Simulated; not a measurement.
Q: The mean radii <r> (bohr) of the occupied orbitals of an atom or ion are listed with their occupations. Method: Dirac Kohn-Sham, LDA (Slater exchange, Perdew-Wang correlation), spin-unpolarised, spherical densities, point nucleus; computed with a radial shooting solver on a logarithmic mesh with Libxc functionals.

| orbital | occ. | <r> |
|---|---|---|
| 1s1/2 | 2 | 0.01279 |
| 2s1/2 | 2 | 0.05284 |
| 2p1/2 | 2 | 0.04254 |
| 2p3/2 | 4 | 0.05334 |
| 3s1/2 | 2 | 0.1379 |
| 3p1/2 | 2 | 0.1292 |
| 3p3/2 | 4 | 0.1486 |
| 3d3/2 | 4 | 0.1278 |
| 3d5/2 | 6 | 0.1334 |
| 4s1/2 | 2 | 0.2986 |
| 4p1/2 | 2 | 0.2962 |
| 4p3/2 | 4 | 0.3340 |
| 4d3/2 | 4 | 0.3289 |
| 4d5/2 | 6 | 0.3399 |
| 4f5/2 | 6 | 0.3251 |
| 4f7/2 | 8 | 0.3304 |
| 5s1/2 | 2 | 0.6134 |
| 5p1/2 | 2 | 0.6349 |
| 5p3/2 | 4 | 0.7156 |
| 5d3/2 | 4 | 0.7913 |
| 5d5/2 | 6 | 0.8194 |
| 6s1/2 | 1 | 1.346 |
| 6p1/2 | 2 | 1.493 |
| 6p3/2 | 4 | 1.727 |
| 5f5/2 | 6 | 1.205 |
| 5f7/2 | 2 | 1.239 |
| 6f5/2 | 1 | 5.780 |

Name the element and its charge. Open shells, if any, fill j = l - 1/2 first.

A: Z = 96, curium, charge +2: Cm2+ in [Xe] 4f14 5d10 5f8 6s1 6p6 6f1. The 1s radius gives Z: for a bare nucleus <r> = (2 gamma + 1)/(2Z) with gamma = sqrt(1 - (Z/c)^2), 0.01264 bohr for Z = 96, and screening makes it slightly larger (0.01279 here). The occupations add up to 94, and the charge is Z minus that.

Time and hardware: the calculation behind this needed 0.27 s of wall time on one thread (processor not recorded).
